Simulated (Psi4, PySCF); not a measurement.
Approach curve of the dimer CHF3 ··· BF3 (SMILES FC(F)F and FB(F)F). Monomers: optimised at B3LYP-D3(BJ) (def2-TZVP), held rigid. Orientation: lowest of the rigid-body minima from ten starts at GFN2-xTB. The monomers approach along the line of their centres of mass (distance R); nothing else relaxes. The table gives interaction energies.

| R / Å | A | B | C |
|---|---|---|---|
| 3.13 | 37.99 | 12.01 | 29.26 |
| 3.34 | 15.87 | -5.84 | 9.55 |
| 3.57 | 5.10 | -11.98 | 0.32 |
| 3.75 | 1.45 | -12.54 | -2.53 |
| 3.96 | -0.32 | -11.38 | -3.60 |
| 4.13 | -0.83 | -9.97 | -3.63 |
| 4.41 | -0.97 | -7.64 | -3.06 |
| 4.73 | -0.85 | -5.43 | -2.25 |
| 5.28 | -0.63 | -2.95 | -1.20 |
| 5.98 | -0.44 | -1.45 | -0.54 |
| 6.91 | -0.24 | -0.68 | -0.24 |
| 8.28 | -0.11 | -0.29 | -0.10 |

Energies in kJ/mol.

Task: Which curve belongs to which method? The methods are BLYP/def2-TZVP, counterpoise-corrected run with Psi4 1.11; Psi4 1.11 with PBE/def2-TZVP, counterpoise-corrected; restricted Hartree-Fock/LANL2DZ, no counterpoise correction (PySCF).

Result: A is BLYP/def2-TZVP; B is RHF/LANL2DZ; C is PBE/def2-TZVP.
